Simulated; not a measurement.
Someone proposes this structure and relaxes it. [Al(OH)3]+, ligands placed rigidly round Al1: T-shaped.

```xyz
7

Al    -0.5536     0.0287    -0.0381
O     -0.5536     0.0287     1.6235
H     -1.2363     0.0644     2.2787
O     -0.5536     0.0287    -1.6966
H      0.0015     0.3783    -2.3811
O      1.1040     0.0287    -0.0381
H      1.7916    -0.5574     0.2516
```
Charge +1, spin multiplicity 2.

Question: Does this structure survive relaxation with PBE0/def2-TZVP, unrestricted, and what comes out?

Answer: After 14 energy evaluations the energy has fallen by 0.99 eV and the intended bonds are there, in a shape that is planar with angles of 85°, 133° and 142°. The end point (C1): minimum.

Final geometry:
```xyz
7

Al    -0.1645     0.0264     0.2858
O     -0.9700     0.1241     1.6826
H     -1.8211     0.1856     2.1098
O     -0.4019    -0.1497    -1.4124
H     -0.2659     0.4594    -2.1525
O      1.5193     0.0320    -0.1045
H      2.1042    -0.6778    -0.4089
```

At the end point <S²> = 0.76. Bonds are judged by distance (1.2 times the sum of covalent radii, 1.32 for bridging hydrogen, 1.5 where pieces are held stiffly; atoms across a flat four-ring of two O, N, S or halogen bridges, and doubly bridged s-block atoms, are not joined).

The first relaxation and Hessian took around 4 core-minutes (rough).
